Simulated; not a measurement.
The lawrencium ion Lr2+, 101 electrons, occupied as [Rn] 5f14 7s1.

Method: scalar-relativistic Kohn-Sham, r2SCAN, spin-unpolarised, spherical densities, finite nucleus; meta-GGA in the generalised Kohn-Sham scheme; Fermi nuclear charge, rms radius 5.95 fm (estimated from 0.836 A^(1/3) + 0.57 fm); computed with a radial shooting solver on a logarithmic mesh with Libxc functionals.

Energy parts (eV):
total: -1020315.02
kinetic: 1268442.13
electron-nucleus: -2644591.07
Hartree: 371660.27
exchange-correlation: -15826.35

Orbitals (lengths in bohr, moments of r in powers of bohr; <r^-3> diverges for s and p1/2; r(max) is where P^2 peaks):
| orbital | occ. | eigenvalue (eV) | <r^2> | <r^-3> | r(max) | <1/r> |
|---|---|---|---|---|---|---|
| 1s | 2 | -153924.7 | 0.0001869 | - | 0.006490 | 153.0 |
| 2s | 2 | -30171.97 | 0.002747 | - | 0.04014 | 36.17 |
| 2p | 6 | -23897.95 | 0.002641 | 78170 | 0.03566 | 27.99 |
| 3s | 2 | -7911.869 | 0.01766 | - | 0.1147 | 13.15 |
| 3p | 6 | -6208.838 | 0.01999 | 19880 | 0.1205 | 10.91 |
| 3d | 10 | -4981.220 | 0.01687 | 1955 | 0.09926 | 9.950 |
| 4s | 2 | -2163.726 | 0.07966 | - | 0.2543 | 5.761 |
| 4p | 6 | -1608.977 | 0.09633 | 5549 | 0.2774 | 4.896 |
| 4d | 10 | -1138.723 | 0.1041 | 508.6 | 0.2799 | 4.405 |
| 4f | 14 | -673.1987 | 0.09727 | 117.8 | 0.2389 | 4.059 |
| 5s | 2 | -519.6711 | 0.3225 | - | 0.5156 | 2.668 |
| 5p | 6 | -341.4427 | 0.4195 | 1446 | 0.5795 | 2.251 |
| 5d | 10 | -177.7932 | 0.5605 | 113.0 | 0.6429 | 1.900 |
| 6s | 2 | -88.7457 | 1.546 | - | 1.075 | 1.135 |
| 6p | 6 | -47.1531 | 2.502 | 220.6 | 1.314 | 0.8667 |
| 5f | 14 | -28.5953 | 1.173 | 14.85 | 0.7609 | 1.352 |
| 7s | 1 | -17.9369 | 10.20 | - | 2.708 | 0.4143 |
| 6d | 0 | -15.2131 | 6.641 | 7.343 | 1.905 | 0.5285 |
| 7p | 0 | -11.0197 | 16.05 | 28.75 | 3.518 | 0.3245 |

The highest occupied level is 7s at -17.937 eV. Summed over all electrons, <r^2> = 56.98 bohr^2, which gives a Langevin (diamagnetic) susceptibility term of -45.1 x 10^-6 cm^3/mol. The density falls to 0.001 e/bohr^3 at r = 4.05 bohr.

The calculation behind this needed 0.14 s (wall time) on one thread (processor not recorded).
